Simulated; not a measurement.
Species: 1,2-dihydrodisiline, C4H8Si2, charge 0, multiplicity 1. SMILES: C1=C[SiH2][SiH2]C=C1

Atoms: C1, C2, Si3, Si4, C5, C6, H7, H8, H9, H10, H11, H12, H13, H14. Bonds: C1-C2, C1-C6, C1-H7, C2-Si3, C2-H8, Si3-Si4, Si3-H9, Si3-H10, Si4-C5, Si4-H11, Si4-H12, C5-C6, C5-H13, C6-H14.

Optimised bond lengths (Å) and angles (degrees) at several levels: HF/def2-TZVP with the program; SVWN5/def2-TZVP with the program; PBE/def2-TZVP with the program; r2SCAN/def2-TZVP with the program; B3LYP-D3(BJ)/def2-TZVP with the program; PBE0/def2-TZVP with the program; wB97X-V/def2-TZVP with the program.

| coordinate | HF/def2-TZVP | SVWN5/def2-TZVP | PBE/def2-TZVP | r2SCAN/def2-TZVP | B3LYP-D3(BJ)/def2-TZVP | PBE0/def2-TZVP | wB97X-V/def2-TZVP |
|---|---|---|---|---|---|---|---|
| C1-C2 | 1.328 | [?] | 1.354 | 1.347 | 1.343 | 1.342 | 1.340 |
| C1-C6 | 1.485 | [?] | 1.469 | 1.465 | 1.470 | 1.467 | 1.482 |
| C1-H7 | 1.078 | [?] | 1.097 | 1.090 | 1.087 | 1.089 | 1.090 |
| C2-Si3 | 1.874 | [?] | 1.875 | 1.866 | 1.868 | 1.866 | 1.871 |
| Si3-Si4 | 2.352 | [?] | 2.341 | 2.332 | 2.334 | 2.332 | 2.331 |
| Si3-H9 | 1.480 | 1.500 | 1.500 | 1.490 | 1.485 | 1.490 | 1.488 |
| Si4-C5 | 1.874 | [?] | 1.875 | 1.866 | 1.868 | 1.866 | 1.871 |
| C2-C1-C6 | 130.4 | 130.1 | 130.2 | 130.1 | 130.2 | 130.2 | 130.1 |
| C2-C1-H7 | 117.4 | [?] | 117.0 | 117.2 | 117.2 | 117.1 | 117.3 |

Problem. Complete the blanks.

Solution. 
- C1-C2, SVWN5/def2-TZVP: 1.344
- C1-C6, SVWN5/def2-TZVP: 1.453
- C1-H7, SVWN5/def2-TZVP: 1.100
- C2-Si3, SVWN5/def2-TZVP: 1.854
- Si3-Si4, SVWN5/def2-TZVP: 2.314
- Si4-C5, SVWN5/def2-TZVP: 1.854
- C2-C1-H7, SVWN5/def2-TZVP: 116.9
